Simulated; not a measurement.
Polarisabilities and homonuclear dispersion coefficients (atomic units). Method: non-relativistic Kohn-Sham, exchange-only LDA, spin-polarised, spherical densities, point nucleus; open shells are filled with parallel spins first (spin-orbit coupling, left out, can overturn this in heavy ions); computed with a radial shooting solver on a logarithmic mesh with Libxc functionals. Response by self-consistent Sternheimer equations with the Hartree and adiabatic exchange-only LDA kernel. For heavy and open-shell atoms this level of theory can miss by tens of per cent. "Uncoupled" leaves out the induced potential. Quadrupole and octupole values are given only where no p, d or f shell is open. The Sternheimer factor gamma scales a distant field gradient at the nucleus by 1 - gamma.

species	configuration	alpha1 (bohr^3)	alpha1, uncoupled	alpha2 (bohr^5)	alpha3 (bohr^7)	C6	C8	Sternheimer gamma	recommended alpha1
Pd	[Kr] 4d10	33.09	53.75	643.1	8185	237.8	11660	-15.9	26.14 +/- 0.1
Ge	[Ar] 3d10 4s2 4p2	50.94	71.23	-	-	454.0	-	-	40 +/- 1
Sc	[Ar] 3d1 4s2	129.4	257.4	-	-	1635	-	-	97 +/- 10
Tc	[Kr] 4d5 5s2	108.9	197.8	-	-	1254	-	-	79 +/- 10
He+	1s1	0.3317	0.3305	0.3250	0.8142	0.1278	0.7077	0.180	-
Mg	[Ne] 3s2	77.81	137.7	1081	24530	703.3	55390	-0.102	71.2 +/- 0.4
C	[He] 2s2 2p2	14.87	19.55	-	-	61.79	-	-	11.3 +/- 0.4
V+	[Ar] 3d4	20.83	25.48	-	-	80.38	-	-	-

Recommended values: Schwerdtfeger and Nagle, table of static dipole polarisabilities (2023 update), measured or computed.

Beside tabulated values, note that relativity, absent from the non-relativistic runs, is large for the heavy elements.

Cost: 8 timed runs behind this took 0.08 to 1.7 s of wall time each (median 0.96 s), on one thread (processor not recorded).
